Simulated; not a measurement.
`C[O][Sn]([CH3])([F])[Si](C)(C)C`. Charge 0, multiplicity 1. Sn takes the def2 core potential. Geometry: relaxed with PBE0-D4/def2-TZVP. It is one conformer, not always the lowest.

```xyz
24

C    -3.008    0.472    0.214
O    -2.244    1.052   -0.807
Sn   -0.297    1.288   -0.620
C     0.196    2.336   -2.400
F    -0.148    2.632    0.783
Si    0.837   -0.771    0.456
C     0.284   -0.798    2.243
C     0.292   -2.314   -0.455
C     2.693   -0.542    0.337
H    -2.688   -0.554    0.454
H    -2.982    1.057    1.142
H    -4.050    0.417   -0.117
H     1.167    2.819   -2.291
H     0.220    1.656   -3.252
H    -0.574    3.091   -2.561
H    -0.791   -0.973    2.324
H     0.800   -1.596    2.787
H     0.507    0.152    2.732
H     0.730   -3.201    0.013
H     0.610   -2.296   -1.500
H    -0.795   -2.425   -0.436
H     3.009    0.375    0.839
H     3.028   -0.495   -0.702
H     3.205   -1.382    0.817
```

(1) What is the dipole moment at ωB97M-V/def2-TZVPP? (Estimate.)

(2) And with PBE, r2SCAN, B3LYP? (Estimate.)

(3) Give the Mulliken charges with ωB97M-V, B3LYP, r2SCAN in def2-TZVPP. (Estimate.)

Results:

(1) The program gave: 4.32 D, with components (2.26, -3.63, -0.60) D in this frame, pointing from negative to positive charge.

(2) The calculation gave: PBE 4.10 D, r2SCAN 4.22 D, B3LYP 4.27 D.

(3) Computed: 
```csv
atom,ωB97M-V,B3LYP,r2SCAN
C1,-0.17,-0.11,0.02
O2,-0.54,-0.56,-0.56
Sn3,1.01,1.14,1.06
C4,-0.61,-0.59,-0.48
F5,-0.51,-0.52,-0.51
Si6,0.23,0.24,0.22
C7,-0.42,-0.37,-0.29
C8,-0.41,-0.37,-0.28
C9,-0.45,-0.40,-0.32
H10,0.07,0.05,0.02
H11,0.12,0.10,0.06
H12,0.11,0.10,0.05
H13,0.15,0.12,0.10
H14,0.14,0.12,0.09
H15,0.16,0.14,0.12
H16,0.12,0.10,0.07
H17,0.12,0.09,0.07
H18,0.14,0.12,0.10
H19,0.12,0.10,0.07
H20,0.12,0.10,0.07
H21,0.13,0.11,0.08
H22,0.13,0.11,0.08
H23,0.12,0.10,0.07
H24,0.12,0.10,0.07
```

B3LYP here is the variant with VWN-RPA as its local correlation; programs differ in this.

Wall-clock times of runs on this molecule (24 atoms): PBE0-D4/def2-TZVPP single point, 4.5 s; B97M-V/def2-TZVPP single point, 7 s; wB97M-V/def2-TZVPP single point, 7.5 s; PBE0-D4/def2-TZVP relaxation, 2.5 min. They ran on one NVIDIA H100 GPU, with 6 threads (processor not recorded). Some GPUs were shared with other jobs. The program was a development build.
